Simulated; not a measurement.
Reactions of `BNC[CH2][AlH2]`.

Computed with an electronic-structure code on PBE0-D4/def2-TZVP structures; ΔE is electronic, products minus reactants. CBS: MP2 limit from def2 TZ/QZ plus the TZ coupled-cluster correction, frozen cores. This one scheme is used for every species. Double bonds are as drawn, so ΔE can hold a change between cis and trans. Each species was taken in one conformer, which may not be the lowest. Close contacts that the SMILES don't draw, and that count in the energies: Al···N 2.27 Å in `BNC[CH2][AlH2]`; Al···S 2.49 Å in `CSC[CH2][AlH2]`.

(1) Order these by ΔE at CCSD(T)/CBS, lowest first. (Estimate.)
A. `BNC[CH2][AlH2]` + H₂ → `BNCC` + `[AlH3]`
B. `BNC[CH2][AlH2]` + `NCS` → `NC[S][AlH2]` + `BNCC`
C. `BNC[CH2][AlH2]` + `OC[SiH2][SiH3]` → `[AlH2][O]C[SiH2][SiH3]` + `BNCC`
D. `BNC[CH2][AlH2]` + CH₃SH → `CSC[CH2][AlH2]` + `BN`
E. `BNC[CH2][AlH2]` + `F/C=C\S` → `F/C=C/[S][AlH2]` + `BNCC`
F. `BNC[CH2][AlH2]` + NH₃ → `BNCCN` + `[AlH3]`

Largest T1 diagnostic: 0.014, for `[AlH2][O]C[SiH2][SiH3]`.

## Answers

(1) C (-134.5 kJ/mol), B (-110.8 kJ/mol), E (-99.1 kJ/mol), D (-47.6 kJ/mol), A (-8.3 kJ/mol), F (+81.6 kJ/mol).

Wall times of runs on species here (2 to 14 atoms): PBE0-D4/def2-TZVP vibrational analysis (9 runs), 0.15 s to 3.1 min each; PBE0-D4/def2-TZVP relaxation (15 runs), 0.15 to 77 s each. They ran on 2 to 4 threads of various AMD EPYC, Arm Neoverse and Intel Xeon processors (where recorded). Some hosts were shared with other jobs. The program was a development build.
